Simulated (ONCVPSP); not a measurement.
# Pseudopotential generation for sulfur: ONCV, PBE, scalar-relativistic.

Input for ONCVPSP 4.0.1:

```
# ATOM AND REFERENCE CONFIGURATION
# atsym  z   nc   nv     iexc    psfile
  S 16.00    3    2        4      upf
#
#   n    l    f
    1    0    2.00
    2    0    2.00
    2    1    6.00
    3    0    1.75
    3    1    4.25
#
# PSEUDOPOTENTIAL AND OPTIMIZATION
# lmax
    2
#
#   l,   rc,      ep,       ncon, nbas, qcut
    0    1.10    0.00    4    9    7.30
    1    1.70    0.00    4    9    5.50
    2    1.50    0.25    4    9    5.60
#
# LOCAL POTENTIAL
# lloc, lpopt,  rc(5),   dvloc0
    4    5    0.75    3.00
#
# VANDERBILT-KLEINMAN-BYLANDER PROJECTORs
# l, nproj, debl
    0    2    3.60
    1    2    3.90
    2    3    2.20
#
# MODEL CORE CHARGE
# icmod, fcfact, rcfact
    3    5.00    1.10
#
# LOG DERIVATIVE ANALYSIS
# epsh1, epsh2, depsh
   -2.00    5.00    0.02
#
# OUTPUT GRID
# rlmax, drl
    6.00    0.01
#
# TEST CONFIGURATIONS
# ncnf
    4
# nvcnf
#   n    l    f
    2
    3    0    2.00
    3    1    4.00
#
    2
    3    0    2.00
    3    1    3.00
#
    2
    3    0    2.00
    3    1    2.00
#
    2
    3    0    2.00
    3    1    0.00
#
```

Command:

```bash
oncvpsp.x < S.dat > S.out
```

The program printed (shortened: citation, most of the input echo, consistency checks and plot data are left out):

```
ONCVPSP  (Optimized Norm-Conservinng Vanderbilt PSeudopotential)
scalar-relativistic version 4.0.1

#   n    l    f        energy (Ha)
    1    0    2.00    -8.8430375E+01
    2    0    2.00    -7.7936688E+00
    2    1    6.00    -5.7648808E+00
    3    0    1.75    -6.4056092E-01
    3    1    4.25    -2.6277319E-01

Reference configufation results
  iterations    24
  all-electron total energy (Ha)   -3.98951600D+02

Begin loop to  construct optimized pseudo wave functions
and semi-local pseudopoentials for all angular momenta

   Wellstate for l =  0  n =  5
     eigenvalue =   2.9594
     asymptotic potential =   3.4594
     half-point radius =  2.9576

Calculating optimized projector #   1

 for l=   0

    Fraction of norm inside rc  0.164209
    Optimizing pswf for qcut=   7.31 a_B^-1,  ecut=  26.70 Ha

optimize: ERROR ps0norm > uunorm, code will stop
```

The run stopped because the continuity conditions at rc already need more norm inside rc than the all-electron wave has, so norm conservation cannot be met.

The run took about 0.57 s on one core of a shared server CPU.
